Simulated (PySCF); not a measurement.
Theory: PySCF 2.14.0, delta-SCF UKS SCAN, pcX-2 on the ionised atom, pcseg-1 elsewhere, spin-free X2C. Geometries: PBE0-D3(BJ)/def2-SVP; isolated species, one conformer each. Kα1 is taken as the energy difference of the 1s-hole and 2p3/2-hole states at the ground state's geometry. For 2p shells one spin-free hole was relaxed; a mean-field spin–orbit operator and the ground-state splitting of the three 2p orbitals were then diagonalised within the shell. The shell's mean is (2 × 2p3/2 + 2p1/2)/3, and the degeneracies 2j + 1 give areas of 2:1.

```
                          site  Si 2p3/2 (eV)
silicon in `C1C[SiH2]P[SiH2]1`         106.41
silicon in `CC(C)[SiH]1CC=CC1`         105.79
        silicon in `CN[SiH2]F`         108.11
```

What are the Si 1s binding energies, and the Kα1 emission energies that follow?

| site | bonded to | 1s (eV) | 2p3/2 (eV) | Kα1 = 1s − 2p3/2 (eV) |
| --- | --- | --- | --- | --- |
| silicon in `CC(C)[SiH]1CC=CC1` | 3 C and H | 1845.54 | 105.79 | 1739.75 |
| silicon in `C1C[SiH2]P[SiH2]1` | C, 2 H and P | 1846.18 | 106.41 | 1739.77 |
| silicon in `CN[SiH2]F` | F, N and 2 H | 1848.13 | 108.11 | 1740.02 |

Ranges: 1s 2.59 eV, 2p3/2 2.32 eV, Kα1 0.27 eV. A straight-line fit of 1s on 2p3/2 has slope 1.12.

Cost: 3 timed runs behind this (inputs of 10 to 22 atoms) needed 18 s to 3.6 min of wall time each, on one thread of Arm Neoverse N1 (where recorded). Some hosts were shared with other jobs, which can slow a run.
